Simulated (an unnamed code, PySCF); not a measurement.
Breaking the O5–H6 bond in FGaH4O (SMILES O.[F][GaH2]) (multiplicity 1 held, fragments rigid). Energies count from the point at 0.974 Å.
Geometry at that point (charge 0, multiplicity 1):
| atom | x (Å) | y (Å) | z (Å) |
|---|---|---|---|
| Ga | 0.3546 | -0.4193 | -0.0457 |
| H | 0.6278 | -1.1926 | 1.2783 |
| H | 1.2666 | -0.1870 | -1.2956 |
| F | -1.4140 | -0.2832 | -0.4327 |
| O | 0.0384 | 1.6280 | 0.6115 |
| H | -0.9085 | 1.5997 | 0.3859 |
| H | 0.4416 | 2.3020 | 0.0500 |

R- and RO- levels are restricted; in cc, def2 and unpolarised 6-31G sets they are followed outwards from rest. U- levels take the lowest unrestricted solution at each point, which mixes spins at long bonds. Active spaces are followed from a long bond inwards. Levels need not reach the same state.

Frozen-core correlation. Filled d and f shells under p-block atoms count as core. Rows in 3-21G, LANL2DZ carry no dispersion term and start afresh at each structure; the Pople sets are all-electron and without relativity. LANL2DZ brings its own core potentials from Na on.

The values were computed with the unnamed code with Gaussian orbitals; PySCF for 3-21G rows, LANL2DZ rows. Values without a source in brackets are computed.

Energies in kJ/mol.

```csv
R (Å),R-HF/3-21G,R-B3LYP/LANL2DZ,U-B3LYP/cc-pVTZ,R-wB97X-V/cc-pVTZ,"FIC-NEVPT4(SD) on CASSCF(4,3)/cc-pVTZ","FIC-MRCISD+Q on CASSCF(4,3)/cc-pVTZ"
0.779,153,166,140,141,138,137
0.876,31,37,27,27,26,24
0.974,0,0,0,0,0,0
1.071,17,11,18,19,19,20
1.169,60,45,58,61,61,63
1.315,146,113,134,140,141,143
1.461,240,186,211,222,222,225
1.704,391,295,326,347,344,346
1.948,521,387,413,451,440,440
2.240,650,475,474,553,510,509
2.629,783,564,515,660,543,540
3.116,903,641,530,759,548,544
```

Doubts at one or more of the structures used: a restricted determinant that unrestricted orbitals would lower (R-HF/3-21G, R-wB97X-V/cc-pVTZ); a spin-contaminated determinant (U-B3LYP/cc-pVTZ); active orbitals that take no part (FIC-NEVPT4(SD) on CASSCF(4,3)/cc-pVTZ, FIC-MRCISD+Q on CASSCF(4,3)/cc-pVTZ).
